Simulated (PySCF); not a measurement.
How methods differ on the excitation energy of Es²⁺

Es²⁺ [Rn] 5f11 (high-spin determinant) → Es²⁺ [Rn] 5f10 7s1 (high-spin determinant), as a difference of total energies. All numbers are calculated (PySCF 2.14, the spin-free X2C one-electron Hamiltonian (Gaussian nucleus), in cc-pVDZ-X2C). Correlated levels: valence: [Xe] 4f14 5d10 frozen; valence and next inner shell: [Kr] 4d10 4f14 frozen. The calculations carry no spin-orbit coupling.

| method | excitation energy (eV) |
| --- | --- |
| UHF | 1.471 |
| LDA | 4.265 |
| PBE | 4.125 |
| PBE0 | 3.737 |
| r2SCAN | 3.899 |
| SCS-MP2 (valence) | 3.655 |
| SCS-MP2 (valence and next inner shell) | 3.500 |

**Question.** Estimate what MP2 (valence and next inner shell) gives.

**Answer.** 3.605 eV, closest to SCS-MP2 (valence) among the rows shown.

**Question.** Estimate what MP2 (valence) gives.

**Answer.** 3.665 eV, closest to SCS-MP2 (valence) among the rows shown.

A first-order spin-orbit estimate (lowest level to lowest level, LS coupling) adds -0.098 eV.

The basis was made for the ground configuration and has no added diffuse functions, so the excitation energy can come out too high.

One determinant can mix LS terms or lose the atom's symmetry, so its energy needn't be that of a pure term.
